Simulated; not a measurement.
Question: Charge is removed step by step from the 5p (averaged over the sub-levels emptied) level of Cs, starting from [Xe] 6s1. Code: a radial shooting solver on a logarithmic mesh with Libxc functionals. Model: Dirac Kohn-Sham, PBE, spin-unpolarised, spherical densities, finite nucleus; Fermi nuclear charge, rms radius 4.8041 fm. At the starting occupation the eigenvalue is -13.556 eV. Estimate the energy to remove one whole electron from this level, the eigenvalue at the end, and how far E(n) bends from a straight line.

Answer: Delta-SCF 17.909 eV; final eigenvalue -22.487 eV; the deviation from the straight line is -1.119 eV at 0.5 electron removed, the largest on the grid computed. Slater's transition state (half an electron removed) gives 17.854 eV. Integrating minus the eigenvalue over the occupation (Janak's theorem) gives 17.910 eV. The mean slope of the eigenvalue, de/dn, is 8.93 eV per electron.

Time and hardware: 5 timed runs behind this took 0.13 to 0.15 s of wall time each (median 0.14 s), on one thread (processor not recorded).
